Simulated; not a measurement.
Reactions of `NBO[SiH3]`.

Program: an electronic-structure code. Geometries: PBE0-D4/def2-TZVP. ΔE: electronic, gas phase. CCSD(T)/CBS adds triple-zeta CCSD(T) − MP2 to the extrapolated MP2 energy (def2 sets, frozen cores). This one scheme is used for every species, atoms too. DFT in def2-TZVPP. B3LYP here is the variant with VWN-RPA as its local correlation; programs differ in this. No spin–orbit coupling; open shells (•) take unrestricted orbitals. Spin–orbit coupling would lower the free atoms: a little for B, O, Si. def2 core potentials past Kr. Bonds to Br, Se, Sn are less sure, by a few kJ/mol each and by 10 to 20 or more in all where they break to atoms, as the def2 sets lack core-valence functions. Scalar relativity is left out up to krypton. One conformer a species, not always the lowest.

```
                                                                reaction  ωB97X-V (kcal/mol)  ωB97M-V (kcal/mol)  CCSD/CBS(def2) (kcal/mol)  B3LYP-D4 (kcal/mol)  CCSD(T)/CBS(def2) (kcal/mol)
                 `NBO[SiH3]` + `[SiH3]NCS` → `NB(S)O[SiH3]` + `CN[SiH3]`               -22.7               -22.7                      -22.9                -22.3                         -22.8
`NBO[SiH3]` + `[NH2][SnH]([OH])[F]` → `[NH2][SnH]([F])[O][SiH3]` + `NBO`                -3.1                -3.0                       -3.5                 -2.9                          -3.5
         `NBO[SiH3]` + `O[SiH](F)[SeH]` → `F[SiH]([SeH])O[SiH3]` + `NBO`                -2.6                -2.6                       -3.0                 -2.9                          -3.0
                                          `NBO[SiH3]` → `NBO` + `[SiH2]`                79.7                76.2                       77.1                 76.8                          77.6
                         `NBO[SiH3]` + `NC(O)O` → `NC(O)O[SiH3]` + `NBO`                 1.2                 1.1                        1.7                  1.3                           1.6
                     `NBO[SiH3]` + `FCC(F)Br` → `FC([SiH3])Br` + `NBOCF`                30.3                30.7                       32.5                 30.2                          31.8
                         `NBO[SiH3]` + `N=C=CF` → `NBO[SiH2]F` + `C=C=N`               -65.7               -66.9                      -69.1                -65.9                         -68.6
                                 `NBO[SiH3]` → B• + 6 H• + N• + O• + Si•               882.9               883.5                      868.9                882.7                         878.9
        `NBO[SiH3]` + `[CH3][AlH][CH3]` → `[CH3][AlH][BH]N` + `CO[SiH3]`                59.0                61.3                       60.9                 60.0                          60.5
                                   `NBO[SiH3]` + H–F → `FBO[SiH3]` + NH₃                -8.4                -8.1                       -7.6                 -8.0                          -7.2
```

Largest T1 diagnostic: 0.015, for `C=C=N`.

Wall times of runs on species here (2 to 12 atoms): PBE0-D4/def2-TZVPP single point (24 runs), 0.15 to 6 s each on 2 to 4 threads; B3LYP-D4/def2-TZVPP single point (24 runs), 0.25 to 9.5 s each on 2 to 4 threads; B97M-V/def2-TZVPP single point (17 runs), 0.45 to 19 s each on 2 to 4 threads; wB97M-V/def2-TZVPP single point (24 runs), 0.55 to 24 s each on 2 to 4 threads; CCSD(T)/def2-TZVPP single point (24 runs), 0.25 s to 11 min each on 2 to 4 threads, plus one NVIDIA H100 GPU for 4 of the runs; PBE0-D4/def2-TZVP vibrational analysis (17 runs), 0.9 s to 4.4 min each on 2 to 4 threads, plus one NVIDIA H100 GPU for one of the runs. They ran on various AMD EPYC, Arm Neoverse and Intel Xeon processors (where recorded). Some hosts and some GPUs were shared, and the program was a development build.
